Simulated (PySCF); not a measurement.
**Energy of Rn⁺ (radon, charge +1) between two integer charges**

The 6p beta orbital of [Xe] 4f14 5d10 6s2 6p5 is emptied in steps (occupation f), with all orbitals relaxed, ending at [Xe] 4f14 5d10 6s2 6p4. Calculation: PySCF 2.14, in def2-TZVP with the def2 core potential (60 electrons) (6s5p3d2f, 50 functions); a scalar-relativistic core potential. The exact energy is a straight line in f; departures are measured from the line between the end points of the same method.

```
   f  UHF (eV)  LDA (eV)  PBE (eV)  PBE0 (eV)  r2SCAN (eV)  LC-wPBE (eV)  BHandHLYP (eV)  wB97X (eV)  CAM-B3LYP (eV)  HSE06 (eV)
   1     0.000     0.000     0.000      0.000        0.000         0.000           0.000       0.000           0.000       0.000
0.75     0.132    -0.822    -0.794     -0.566       -0.725        -0.055          -0.361      -0.163          -0.337      -0.649
 0.5     0.172    -1.099    -1.059     -0.753       -0.952        -0.070          -0.486      -0.232          -0.453      -0.866
0.25     0.126    -0.825    -0.794     -0.564       -0.703        -0.050          -0.368      -0.189          -0.343      -0.648
   0     0.000     0.000     0.000      0.000        0.000         0.000           0.000       0.000           0.000       0.000
```

```csv
method,E(f=0) − E(f=1) (eV),−ε at f=1 (eV),−ε at f=0.5 (eV)
UHF,18.842,19.566,18.826
LDA,20.163,15.793,20.155
PBE,19.825,15.598,19.823
PBE0,19.865,16.847,19.870
r2SCAN,19.818,15.906,19.882
LC-wPBE,19.892,19.594,19.903
BHandHLYP,19.845,17.933,19.827
wB97X,19.941,19.123,19.869
CAM-B3LYP,19.994,18.205,19.979
HSE06,19.880,16.425,19.880
```

Orbital energy along the path (eV):

```json
{"f": "1", "UHF": "-19.566", "LDA": "-15.793", "PBE": "-15.598", "PBE0": "-16.847", "r2SCAN": "-15.906", "LC-wPBE": "-19.594", "BHandHLYP": "-17.933", "wB97X": "-19.123", "CAM-B3LYP": "-18.205", "HSE06": "-16.425"}
{"f": "0.75", "UHF": "-19.182", "LDA": "-17.961", "PBE": "-17.706", "PBE0": "-18.360", "r2SCAN": "-17.923", "LC-wPBE": "-19.752", "BHandHLYP": "-18.871", "wB97X": "-19.466", "CAM-B3LYP": "-19.085", "HSE06": "-18.147"}
{"f": "0.5", "UHF": "-18.826", "LDA": "-20.155", "PBE": "-19.823", "PBE0": "-19.870", "r2SCAN": "-19.882", "LC-wPBE": "-19.903", "BHandHLYP": "-19.827", "wB97X": "-19.869", "CAM-B3LYP": "-19.979", "HSE06": "-19.880"}
{"f": "0.25", "UHF": "-18.493", "LDA": "-22.361", "PBE": "-21.942", "PBE0": "-21.372", "r2SCAN": "-21.730", "LC-wPBE": "-20.036", "BHandHLYP": "-20.808", "wB97X": "-20.379", "CAM-B3LYP": "-20.893", "HSE06": "-21.615"}
{"f": "0", "UHF": "-18.182", "LDA": "-24.566", "PBE": "-24.064", "PBE0": "-22.869", "r2SCAN": "-23.518", "LC-wPBE": "-20.147", "BHandHLYP": "-21.839", "wB97X": "-21.019", "CAM-B3LYP": "-21.848", "HSE06": "-23.324"}
```

Reference removal energy between the ground levels: 18.99 ± 0.06 eV (theoretical estimate listed by NIST; NIST Atomic Spectra Database, ionization energies). The calculation has no spin-orbit coupling. UHF lacks correlation.

Timing: 10 timed runs behind this took 0.29 to 9.3 s of wall time each (median 4.7 s), on one thread of Arm Neoverse V2. The hosts were shared with other jobs.
